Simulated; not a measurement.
Reactions of FH$_{5}$SSi$_{2}$ (`F[SiH]([SiH3])S`).

Program: an electronic-structure code. Geometries: PBE0-D4/def2-TZVP. ΔE: electronic, gas phase. CCSD(T)/CBS is the MP2 limit (def2-TZVPP, def2-QZVPP) plus CCSD(T) − MP2 in def2-TZVPP, frozen cores. This one scheme is used for every species. Elements past krypton have def2 core potentials. For As, I outer-core shells are correlated without core-valence functions, which leaves a few kJ/mol of doubt a bond. Scalar relativity is left out up to krypton. One conformer a species, not always the lowest.

Q: Order these by ΔE at CCSD(T)/CBS, lowest first. (An estimate is asked.)
A. `F[SiH]([SiH3])S` + HI → `F[SiH](S)I` + SiH₄
B. `F[SiH]([SiH3])S` + arsine → `[SiH3][SiH](S)[AsH2]` + H–F
C. `F[SiH]([SiH3])S` + `O=C(O[SiH3])[SiH2]F` → `F[SiH2][SiH](F)S` + `O=C([SiH3])O[SiH3]`
D. `F[SiH]([SiH3])S` + PH₃ → `F[SiH]([SiH3])P` + H₂S
E. `F[SiH]([SiH3])S` + H₂O → `O[SiH](F)S` + SiH₄
F. `F[SiH]([SiH3])S` + NH₃ → `N[SiH]([SiH3])S` + H–F
G. `F[SiH]([SiH3])S` + H₂O → `O[SiH](F)[SiH3]` + H₂S

A: E (-1.20 eV), A (-0.94 eV), G (-0.38 eV), C (+0.13 eV), D (+0.47 eV), F (+0.86 eV), B (+0.95 eV).

Largest T1 diagnostic: 0.016, for `O=C([SiH3])O[SiH3]`.

Wall-clock times of runs on species here (2 to 11 atoms): PBE0-D4/def2-TZVPP single point (18 runs), 0.15 to 4.5 s each; CCSD(T)/def2-TZVPP single point (18 runs), 0.25 s to 7.1 min each. They ran on 2 to 4 threads of various AMD EPYC, Arm Neoverse and Intel Xeon processors (where recorded). Some hosts were shared with other jobs. The program was a development build.
